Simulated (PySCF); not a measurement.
Species: 2-(trifluoromethyl)phenol, C7H5F3O.
Numbering: `[OH:1][c:2]1[cH:3][cH:4][cH:5][cH:6][c:7]1[C:8]([F:9])([F:10])[F:11]` (hydrogens: H12 on O1; H13 on C3; H14 on C4; H15 on C5; H16 on C6)

Method: PBE0-D3(BJ)/def2-SVP geometry optimisation, gas phase (PySCF 2.14.0).

List the bond lengths, angles and torsions at this level.

```csv
bond,length (Å),order
O1–C2,1.343,single
C2–C3,1.398,aromatic
C3–C4,1.392,aromatic
C4–C5,1.393,aromatic
C5–C6,1.393,aromatic
C6–C7,1.393,aromatic
C7–C8,1.504,single
"C8–F9, C8–F10, C8–F11",1.337,single
C2–C7,1.406,aromatic
O1–H12,0.963,single
C3–H13,1.094,single
C4–H14,1.092,single
C5–H15,1.091,single
C6–H16,1.091,single
```

Bonds in one row agree within 0.01 Å and their mean is given. Orders are formal, as drawn. A selection of angles:
```csv
angle,degrees
C2–O1–H12,109.6
O1–C2–C3,122.5
O1–C2–C7,118.2
C3–C2–C7,119.3
C2–C3–C4,120.4
C2–C3–H13,119.2
C4–C3–H13,120.4
C3–C4–C5,120.5
C3–C4–H14,119.3
C5–C4–H14,120.2
C4–C5–C6,119.3
C4–C5–H15,120.6
C6–C5–H15,120.2
C5–C6–C7,120.9
C5–C6–H16,120.4
C7–C6–H16,118.6
C6–C7–C8,120.7
C2–C7–C6,119.7
C2–C7–C8,119.7
C7–C8–F9,111.9
F9–C8–F10,107.2
```

Torsions: C6–C7–C8–F9 -120° (anticlinal); H12–O1–C2–C3 0° (synperiplanar).

All 3 C–F bonds measure 1.336 to 1.339 Å. The 7 C–C bonds span 1.392 Å (C3–C4, aromatic) to 1.504 Å (C7–C8, drawn single), a spread of 0.112 Å. The 6-membered ring C2–C3–C4–C5–C6–C7 has internal angles of 119.3° to 120.9° (sum 720°, against 720° for a flat polygon); it is planar, 0.00 Å rms from its mean plane, widest ring torsion 0°. O1 (phenol-type oxygen) is bent (angle 109.6°). Of the pairs four or more bonds apart, F10···H16 is among the closest relative to their van der Waals radii: 2.32 Å, 87 % of the sum of Bondi's values.

Point group: Cs (tolerance 0.08 Å). Not checked by PBE0-D3(BJ)/def2-SVP frequencies. One conformer, not necessarily the lowest (H–O1–C2–C3 0°).

Hardware: Intel Xeon Platinum 8488C, one thread, shared host. Cost: 3.1 min of wall time, 0.83 GiB resident at most. That covers the optimisation of the geometry.
